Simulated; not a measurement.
Ionisation ladder of thorium, from Th to Th8+. Each ion is in the ground configuration listed by NIST, and IE = E(next ion) - E(this ion). All-electron calculation, scalar-relativistic Kohn-Sham, r2SCAN, spin-polarised, spherical densities, finite nucleus; open shells are filled with parallel spins first (spin-orbit coupling, left out, can overturn this in heavy ions); meta-GGA in the generalised Kohn-Sham scheme; Fermi nuclear charge, rms radius 5.7848 fm. Program: a radial shooting solver on a logarithmic mesh with Libxc functionals.

species,configuration,"IE, Delta-SCF (eV)",<r> HOMO (bohr),"IE, NIST (eV)",kind,error (eV)
Th,[Rn] 6d2 7s2,6.595,3.08,6.307,exp.,+0.289
Th+,[Rn] 6d1 7s2,11.471,2.84,12.1,exp.,-0.629
Th2+,[Rn] 5f1 6d1,17.454,1.66,18.32,semi-emp.,-0.866
Th3+,[Rn] 5f1,28.790,1.57,28.65,exp.,+0.142
Th4+,[Rn],61.176,1.81,58,theory,+3.176
Th5+,[Hg] 6p5,72.550,1.77,69,theory,+3.450
Th6+,[Hg] 6p4,83.803,1.73,82,theory,+1.803
Th7+,[Hg] 6p3,100.66,1.69,95,theory,+5.7
Th8+,[Hg] 6p2,113.21,1.66,118,theory,-4.8

Reference values: NIST Atomic Spectra Database (exp. = measured, semi-emp. = semi-empirical, theory = theoretical value adopted there). Errors are taken from the NIST values before rounding. The ionisation energy per charge of the ion left behind rises most, in proportion, at Th4+ ([Rn]), from 7.198 to 12.235 eV. Against the entries that are not theoretical the mean signed error is -1.2 % and the largest -5.2 %. Open shells are spherical and high-spin; term and fine-structure splittings are not resolved. Spin-orbit splitting is averaged out at the scalar-relativistic level.

Run times: 10 timed runs behind this needed 0.19 to 2.6 s of wall time each (median 0.21 s), on one thread (processor not recorded).
